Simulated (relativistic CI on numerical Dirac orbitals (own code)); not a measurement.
**At⁵³⁺: sensitivity of the levels to the model**

Base calculation: Dirac-Coulomb-Breit CI, KLI orbitals optimised for each configuration, model QED, unscaled Slater integrals.

Configuration list (outside the closed core [Ar] 3d10): 4s2 4p2, 4s 4p3, 4s2 4p 4d, 4p4, 4s2 4d2, 4s2 4p 4f, 4s 4p2 4d, 4s2 4f2, 4s 4p2 4f, 4p2 4d2, 4s2 4d 4f, 4p3 4d, 4s 4p 4d2, 4p2 4f2, 4p3 4f, 4s 4p 4d 4f, 4s 4p 4f2, 4p2 4d 4f, 4s2 4d 5s, 4s2 4p 5s, 4s2 4f 5s, 4p3 5s, 4s2 4p 5p, 4s 4p 4d 5s, 4s2 4p 5d, 4s 4p2 5s, 4s 4p 4f 5s, 4p2 4d 5s, 4s2 4p 5f, 4s 4p2 5p, 4s2 4p 5g, 4p2 4f 5s, 4s 4p2 5d, 4s2 5s2, 4s 4p2 5f, 4s2 4p 6s. Levels of other configurations are missing.

The lowest level and the first level of each name with at least 55 % of one term (blank where a level has no safe partner in the second run):

| Level | Base (eV) | Shift (eV) |
| --- | --- | --- |
| 4s2 4p2 3P_0 | 0.000 | 0.000 |
| 4s2 4p2 3P_1 | 196.944 | +0.003 |
| 4s2 4p2 1D_2 | 202.273 | +0.003 |
| 4s2 4p 4d 3F°_2 | 389.727 | -0.022 |
| 4s2 4p2 3P_2 | 403.272 | +0.006 |
| 4s2 4p2 1S_0 | 414.745 | +0.006 |
| 4s 4p3 3D°_3 | 526.388 | +0.051 |
| 4s 4p3 3P°_0 | 533.359 | +0.051 |
| 4s 4p3 1D°_2 | 545.243 | +0.047 |
| 4s2 4p 4d 3P°_0 | 609.666 | -0.024 |
| 4s2 4p 4d 3F°_4 | 636.236 | -0.030 |
| 4s2 4p 4f 3G_3 | 652.601 | -0.218 |
| 4s2 4p 4d 3D°_3 | 659.048 | -0.026 |
| 4s2 4p 4d 1P°_1 | 662.642 | -0.024 |

At this charge energies of transitions that change n are usually good to better than 1 %, and those within a shell (Δn = 0) to a few per cent.

Question: One thing was changed in a second run, which moved the levels as shown. Which?
A. configuration mixing switched off
B. P86 correlation estimate
C. QED terms removed
D. Breit term removed
E. one mean potential for all configurations

Answer: E. One mean potential for all configurations. One potential for all configurations removes the relaxation of the orbitals, which moves whole configurations and changes the integrals a little.

LS names give the leading component of a level, which can be under half, so a name can repeat, a term be missing and a line seem to break the LS rules.

Time and hardware: of two timed runs behind this, the shorter took 2.2 s of wall time and the longer 3.2 s, on one thread (processor not recorded).
